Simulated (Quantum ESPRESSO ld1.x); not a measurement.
Input (ld1.x (Quantum ESPRESSO 7.5)):

```
 &input
    atom='Fm',
    iswitch=1,
    rel=2,
    dft='PBESOL',
    config='[Kr]',
    rel_dist='average',
    verbosity='high',
    lsmall=.true.,
    prefix='ld1',
    max_out_wfc=37,
    file_charge='ld1.rho',
 /
```

Output (excerpt):

```
     Program LD1 v.7.5 starts

     --------------------------- All-electron run ----------------------------

     dirac relativistic calculation

     atomic number is100.00
     dft =PBESOL   lsd =0 sic =0 latt =0  beta=0.20 tr2=1.0E-14
     Exchange-correlation= PBESOL
                           (   1   4  10   8   0   0   0)
     mesh =2153 r(mesh) = 100.56757 a.u. xmin = -8.00 dx = 0.00800
     1 Ry =  13.60569312 eV, c = 137.03599908

     n l j   nl                  e(Ry)          e(Ha)          e(eV)
     Spin orbit split results
     1 0 0.5 1S 1( 2.00)  -10765.949558485   -5382.974779242-146478.2058704
     2 0 0.5 2S 1( 2.00)   -2310.422218448   -1155.211109224 -31434.8956887
     2 1 0.5 2P 1( 2.00)   -2242.811084420   -1121.405542210 -30514.9993475
     2 1 1.5 2P 1( 4.00)   -1811.767573568    -905.883786784 -24650.3536162
     3 0 0.5 3S 1( 2.00)    -800.619637836    -400.309818918 -10892.9851006
     3 1 0.5 3P 1( 2.00)    -771.223990047    -385.611995024 -10493.0369377
     3 1 1.5 3P 1( 4.00)    -666.166881596    -333.083440798  -9063.6621597
     4 0 0.5 4S 1( 2.00)    -383.737460129    -191.868730065  -5221.0141223
     4 1 0.5 4P 1( 2.00)    -370.624221594    -185.312110797  -5042.5994230
     4 1 1.5 4P 1( 4.00)    -334.569592846    -167.284796423  -4552.0512085
     3 2 1.5 3D 1( 4.00)    -623.485535440    -311.742767720  -8482.9528618
     3 2 2.5 3D 1( 6.00)    -603.037649770    -301.518824885  -8204.7452044
     Averaged results
     1 0     1S 1( 2.00)  -10765.949558485   -5382.974779242-146478.2058704
     2 0     2S 1( 2.00)   -2310.422218448   -1155.211109224 -31434.8956887
     2 1     2P 1( 6.00)   -1955.448743852    -977.724371926 -26605.2355266
     3 0     3S 1( 2.00)    -800.619637836    -400.309818918 -10892.9851006
     3 1     3P 1( 6.00)    -701.185917746    -350.592958873  -9540.1204190
     4 0     4S 1( 2.00)    -383.737460129    -191.868730065  -5221.0141223
     4 1     4P 1( 6.00)    -346.587802428    -173.293901214  -4715.5672800
     3 2     3D 1(10.00)    -611.216804038    -305.608402019  -8316.0282674

     final scf error:  2.1E-15 reached in  21 iterations

     Etot =  -62844.730484 Ry,  -31422.365242 Ha, -855046.117363 eV

     Ekin =   83472.184475 Ry,   41736.092237 Ha, 1135696.926267 eV
     Encl = -155971.018497 Ry,  -77985.509249 Ha,-2122093.813751 eV
     Eh   =   10437.407548 Ry,    5218.703774 Ha,  142008.164098 eV
     Exc  =    -783.304010 Ry,    -391.652005 Ha,  -10657.393977 eV

     normalization and overlap integrals

     s(1S/1S) =  1.000000  <r> =   0.0120  <r2> =    0.0002  r(max) =   0.0069
     LC norm =  0.84396487 + SC norm =  0.15603513 =  1.00000000
     s(2S/2S) =  1.000000  <r> =   0.0493  <r2> =    0.0030  r(max) =   0.0422
     LC norm =  0.96252686 + SC norm =  0.03747314 =  1.00000000
     s(2P/2P) =  1.000000  <r> =   0.0395  <r2> =    0.0020  r(max) =   0.0302
     LC norm =  0.96243514 + SC norm =  0.03756486 =  1.00000000
     s(2P/2P) =  1.000000  <r> =   0.0508  <r2> =    0.0031  r(max) =   0.0396
     LC norm =  0.96944082 + SC norm =  0.03055918 =  1.00000000
     s(3S/3S) =  1.000000  <r> =   0.1275  <r2> =    0.0188  r(max) =   0.1194
     LC norm =  0.98663843 + SC norm =  0.01336157 =  1.00000000
     s(3P/3P) =  1.000000  <r> =   0.1191  <r2> =    0.0167  r(max) =   0.1102
     LC norm =  0.98671239 + SC norm =  0.01328761 =  1.00000000
     s(3P/3P) =  1.000000  <r> =   0.1382  <r2> =    0.0222  r(max) =   0.1294
     LC norm =  0.98869409 + SC norm =  0.01130591 =  1.00000000
     s(4S/4S) =  1.000000  <r> =   0.2552  <r2> =    0.0736  r(max) =   0.2533
     LC norm =  0.99395526 + SC norm =  0.00604474 =  1.00000000
     s(4P/4P) =  1.000000  <r> =   0.2499  <r2> =    0.0712  r(max) =   0.2473
     LC norm =  0.99404546 + SC norm =  0.00595454 =  1.00000000
     s(4P/4P) =  1.000000  <r> =   0.2775  <r2> =    0.0874  r(max) =   0.2766
     LC norm =  0.99470018 + SC norm =  0.00529982 =  1.00000000
     s(3D/3D) =  1.000000  <r> =   0.1183  <r2> =    0.0164  r(max) =   0.0986
     LC norm =  0.98887529 + SC norm =  0.01112471 =  1.00000000
     s(3D/3D) =  1.000000  <r> =   0.1238  <r2> =    0.0178  r(max) =   0.1034
     LC norm =  0.98933699 + SC norm =  0.01066301 =  1.00000000

     LC charge = 35.16342028 + SC charge =  0.83657972 = 36.00000000

     ------------------------ End of All-electron run ------------------------
```

Run on one thread of a shared host, so times are rough (Intel(R) Xeon(R) Processor @ 2.60GHz): 0.62 s of CPU time, 0.66 s wall, 21 iterations on 2153 mesh points.
